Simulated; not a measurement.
Gas-phase electronic energies from the program, PBE0-D4/def2-TZVP geometries. CCSD(T)/CBS adds triple-zeta CCSD(T) − MP2 to the extrapolated MP2 energy (def2 sets, frozen cores). This one scheme is used for every species. DFT in def2-TZVPP. B3LYP here is the variant with VWN-RPA as its local correlation; programs differ in this. HSE06 is defined as in plane-wave codes. For Ga outer-core shells are correlated without core-valence functions, which leaves a few kJ/mol of doubt a bond. Scalar relativity is left out up to krypton. One conformer a species, not always the lowest.

Consider the substitution at a C–O bond: `C[O][GaH][O]C` + `CB(O)O` → `COB(C)O` + `C[O][GaH][OH]`.

| level | ΔE (kcal/mol) |
| --- | --- |
| BLYP-D4 | -3.7 |
| B97M-V | -4.0 |
| B3LYP-D4 | -3.9 |
| HSE06-D4 | -4.0 |

What does CCSD(T)/CBS give? (Best estimate.)

Computed: -4.4 kcal/mol. The listed levels differ from it by 0.7, 0.4, 0.5, 0.4 kcal/mol.

What do rigid-rotor, harmonic-oscillator terms from PBE0-D4/def2-TZVP frequencies (298.15 K, 1 bar) make of the CCSD(T)/CBS value? (Estimate.)

Computed: ΔZPE = +0.2 kcal/mol, ΔH = -4.3 kcal/mol, ΔS = -11 J/(mol·K), ΔG = -3.5 kcal/mol. Modes under 50 cm⁻¹ make the entropy rough.

Largest T1 diagnostic among the species: 0.015.

Leaving LDA and LC-ωPBE aside and taking each functional with its dispersion term where it has one, the values, not all of them listed here, spread over 0.7 kcal/mol, from ωB97M-V to BLYP-D4. LDA lies −0.9 kcal/mol from PBE without D4. At CCSD(T), def2-SVP lies +1.0 kcal/mol from the extrapolated value and def2-TZVPP +0.2 kcal/mol.

CCSD(T)/CBS has its own doubt, a few kJ/mol and more with outer-core shells, so smaller differences from it don't rank the levels.

Wall times of runs on species here (9 to 12 atoms): BLYP-D4/def2-TZVPP single point (4 runs), 1.8 to 3 s each on 2 to 4 threads; PBE0-D4/def2-TZVPP single point (4 runs), 2.2 to 3.8 s each on 2 to 4 threads; wB97M-V/def2-TZVPP single point (4 runs), 9 to 14 s each on 2 to 4 threads; PBE0-D4/def2-TZVP vibrational analysis (4 runs), 2.1 to 3.3 min each on 2 to 4 threads, plus one NVIDIA H100 GPU for one of the runs. They ran on AMD EPYC 7R13 or Arm Neoverse V2 (where recorded). Some hosts and some GPUs were shared with other jobs. The program was a development build.
